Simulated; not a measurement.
Task: Excited configurations of neutral americium: one electron is placed in a higher orbital outside [Rn] 5f7 7s1. The ground configuration is [Rn] 5f7 7s2. Method: scalar-relativistic Kohn-Sham, r2SCAN, spin-polarised, spherical densities, finite nucleus; open shells are filled with parallel spins first (spin-orbit coupling, left out, can overturn this in heavy ions); meta-GGA in the generalised Kohn-Sham scheme; Fermi nuclear charge, rms radius 5.9048 fm; computed with a radial shooting solver on a logarithmic mesh with Libxc functionals. Excitation = E - E(ground); binding = E(ion) - E, where the ion is the core of charge +1; n* = 1/sqrt(2 binding) in atomic units, and the quantum defect is n - n*.

| outer orbital | excitation (eV) | binding (eV) | n* | quantum defect | eigenvalue (eV) | <r> (bohr) |
|---|---|---|---|---|---|---|
| 7p | 1.879 | 3.590 | 1.947 | 5.053 | -1.960 | 5.637 |
| 7d | 4.083 | 1.387 | 3.132 | 3.868 | -0.693 | 12.19 |

Estimate the row for 6d.

Result: excitation (eV) 1.440; binding (eV) 4.030; n* 1.837; quantum defect 4.163; eigenvalue (eV) -1.275; <r> (bohr) 3.688. The Delta-SCF ionisation energy is 5.469 eV (NIST Atomic Spectra Database: 5.974 eV, measured). Self-interaction in the functional shifts the binding energies and quantum defects, so they are the method's values and not measured ones. Open shells are spherical and high-spin; term and fine-structure splittings are not resolved. Spin-orbit splitting is averaged out at the scalar-relativistic level.

Time and hardware: 5 timed runs behind this needed 0.26 to 1.7 s of wall time each (median 0.32 s), on one thread (processor not recorded).
